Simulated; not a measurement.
Results of a calculation; reference values are marked as such.
Th38+, configuration [Kr] 4d10 4f5 7d1 (not the ground configuration). Code: a radial shooting solver on a logarithmic mesh with Libxc functionals. Model: Dirac Kohn-Sham, PBE, spin-unpolarised, spherical densities, point nucleus; open shells fill j = l - 1/2 first.

Normalised radial functions P(r) = r R(r) (large component), r in bohr:

```
   r/bohr * 4p3/2, o 4d5/2, + 7d5/2 (the largest magnitude, 1.91, reaches the edge; | marks zero, & curves that meet)
0.0005558                             &
0.0007413                             &
0.0009808                             &
 0.001308                             &
 0.001745                             &
 0.002309                             &
 0.003079                             &*
 0.004107                             &*
 0.005434                             & *
 0.007247                             &  *
 0.009666                             &   *
  0.01289                             +o    *
  0.01706                             +o      *
  0.02275                             |+o        *
  0.03035                             | + o       *
  0.04015                             |  +   o   *
  0.05355                             |   + *    o
  0.07142                         *   |    +         o
   0.0945               *             |    +           o
    0.126            *                |  +         o
   0.1681                      *    + o
   0.2224             o        +      |           *
   0.2967  o                     +    |                          *
   0.3957    o                        |   +                     *
   0.5236               o             |        +    *
   0.6983                         o + |   *
   0.9314                  +         o*
    1.232                             &   +
    1.644                             &               +
    2.192                             &      +
      2.9                             &+
    3.869                             &
```

4p3/2: eigenvalue -2271.3 eV, 2 radial nodes at r = 0.0649, 0.189 bohr, <r> = 0.345 bohr, 90 % of the charge inside 0.494 bohr. 4d5/2: eigenvalue -1989.6 eV, 1 radial node at r = 0.169 bohr, <r> = 0.344 bohr, 90 % of the charge inside 0.503 bohr. 7d5/2 (empty): eigenvalue -510.68 eV, 4 radial nodes at r = 0.151, 0.355, 0.675, 1.17 bohr, <r> = 1.47 bohr, 90 % of the charge inside 2.02 bohr.

Run time: the calculation behind this took 0.15 s of wall time on one thread (processor not recorded).
